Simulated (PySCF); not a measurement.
Someone meant to run HF/STO-3G (PySCF) on C4H11O2Sn (SMILES CCC[CH2][Sn]([OH])[OH]), doublet (typed; the unrestricted solution is spin-contaminated), geometry from GFN2-xTB (such geometries of metal compounds can be far from the true shape) (the spin is typed, not shown lowest) (all electrons, no relativity).

PySCF was given this input:
```python
from pyscf import gto, scf

mol = gto.Mole()
mol.atom = '''
    Sn    0.154988    0.586681    1.092211
    C    -0.181596   -0.281035   -1.306229
    C     0.790560   -1.351862   -1.658707
    C     0.407348   -2.053201   -2.980380
    C     0.504814   -1.128297   -4.185790
    H    -1.204812   -0.611309   -1.176301
    H    -0.097743    0.644681   -1.859132
    H     1.798129   -0.942731   -1.761547
    H     0.803038   -2.117296   -0.877566
    H     1.081060   -2.901661   -3.119742
    H    -0.609193   -2.440892   -2.894921
    H     1.500731   -0.696440   -4.258327
    H    -0.218567   -0.320454   -4.115644
    H     0.306676   -1.684181   -5.099458
    O    -1.283502    2.051053    1.120850
    H    -2.019944    1.902445    1.710760
    O    -0.921673   -0.760941    2.263611
    H    -0.574142   -1.600754    2.552295
'''
mol.basis = 'sto-3g'
mol.charge = 0
mol.spin = 1
mol.verbose = 3
mol.build()

mf = scf.RHF(mol)
mf.kernel()
mf.analyze()
```

Output, abridged:

```
converged SCF energy = -6266.94213048704
**** MO energy ****
                Roothaan           | alpha              | beta
[...]
 ** Mulliken atomic charges  **
charge of    0Sn =      0.69526
charge of    1C =     -0.15604
charge of    2C =     -0.04526
charge of    3C =     -0.04092
charge of    4C =     -0.10352
charge of    5H =      0.02239
charge of    6H =      0.02243
charge of    7H =      0.02276
charge of    8H =      0.02018
charge of    9H =      0.02245
charge of   10H =      0.02479
charge of   11H =      0.02942
charge of   12H =      0.03336
charge of   13H =      0.03136
charge of   14O =     -0.38389
charge of   15H =      0.09767
charge of   16O =     -0.38632
charge of   17H =      0.09388
Dipole moment(X, Y, Z, Debye):  2.74222, -0.93417,  0.65484
```

Q: Find the mistake and give the fix.

A: A restricted method was typed for an open shell. The run ends without an error, but with the result of another method (restricted open-shell): -6266.94213 Eh against -6266.95050 Eh for the correct input (5.25 kcal/mol). Signs: <S^2> 0.75 in place of 0.87. Mend: use the unrestricted one.
```diff
-mf = scf.RHF(mol)
+mf = scf.UHF(mol)
 mf.kernel()
```
